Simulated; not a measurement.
Numerical settings for neutral roentgenium, [Rn] 5f14 6d10 7s1. Method: non-relativistic Kohn-Sham, PBEsol, spin-polarised, spherical densities, point nucleus; open shells are filled with parallel spins first (spin-orbit coupling, left out, can overturn this in heavy ions); relativity is left out, which matters for an element this heavy; computed with a radial shooting solver on a logarithmic mesh with Libxc functionals. The defaults (mesh step 0.008 in ln r, mesh end at 40 bohr or more with all orbitals vanishing there, Anderson mixing 0.5 over 9 steps, residual threshold near 1e-9 with the energy settled to 1e-9 hartree or 1e-11 of itself, here a cap of 79 iterations) give E = -40075.089 hartree and 7s at -4.051 eV in 14 iterations. Run on one thread of a shared host, so times are rough (Arm Neoverse N1): 0.38 s of CPU time, 0.38 s wall, 14 iterations on 2728 mesh points. Changes against that run (0 stands for a change within the tolerance of the run):

setting                    iterations         converged  E (mhartree)  e(7s) (meV)  CPU (s)
mesh step in ln r 0.05             14               yes        +0.948      +0.0192     0.09
mesh step in ln r 0.012            14               yes             0            0     0.27
mesh step in ln r 0.2               4                no      diverged            -     0.02
mesh end (bohr) 20                 14               yes             0            0     0.36
mesh end (bohr) 2                  13  level above zero     +2.26e+04    +1.83e+05     0.26
residual threshold 0.1              9               yes             0       -0.158      0.3
residual threshold 0.01             9               yes             0       -0.158      0.3
mixing 1.5                         15               yes             0            0      0.4
linear mixing, mixing 0.2          79                no             0            0      1.4
linear mixing, mixing 0.8          79                no     +5.86e+03    -1.02e+04      2.6
mixing history 3                   18               yes             0            0     0.43
iteration cap 3                     3                no         +30.9         +265     0.12

Settled on a wrong energy, with an occupied level pushed above zero by the early mesh end: mesh end (bohr) 2 (+22.6 hartree). Apart from these: no run marked as converged misses the energy by more than 1 mhartree. A mesh that ends early acts as a hard wall.
